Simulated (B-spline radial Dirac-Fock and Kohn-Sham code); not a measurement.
These are calculated numbers from a radial atomic solver; the model is Dirac-Fock energy differences between relaxed states, corrected for Breit and QED terms. The model has no electron correlation.

Q: An atom or ion in its tabulated ground configuration has these computed binding energies (the last is its least bound level). Which is it?

| level | binding energy (eV) |
| --- | --- |
| L2 | 27254.7 |
| M3 | 6608.5 |
| M4 | 5967.0 |
| M5 | 5716.4 |
| N1 | 3170.7 |
| N6 | 1843.8 |
| N7 | 1825.5 |

A: Es³⁹⁺: Z = 99 with 60 electrons, [Kr] 4d10 4f14.

Q: An atom or ion in its tabulated ground configuration has these computed binding energies (the last is its least bound level). Which is it?

```csv
level,binding energy (eV)
M3,6879.4
N1,2736.4
N6,909.7
O1,700.1
O7,53.87
P3,51.50
"P4,5",8.93
```

A: Mt: Z = 109 with 109 electrons, [Rn] 5f14 6d7 7s2.

Q: An atom or ion in its tabulated ground configuration has these computed binding energies (the last is its least bound level). Which is it?

```
level  binding energy (eV)
   L3              13461.6
   M3               3487.9
   M4               3004.9
   N2               1175.9
   N3               1054.5
   N5                820.4
 O2,3                447.7
```

A: Pb¹⁸⁺: Z = 82 with 64 electrons, [Kr] 4d10 4f14 5s2 5p2.

Q: Identify the element and charge state from the binding energies below (tabulated ground configuration; the least bound level is included).

| level | binding energy (eV) |
| --- | --- |
| 2p1/2 | 16588.9 |
| 3s | 4505.5 |
| 3p1/2 | 4194.3 |
| 4s | 1331.9 |
| 4f7/2 | 511.9 |
| 5p1/2 | 436.1 |
| 5p3/2 | 403.0 |

A: Po¹⁶⁺: Z = 84 with 68 electrons, [Xe] 4f14.
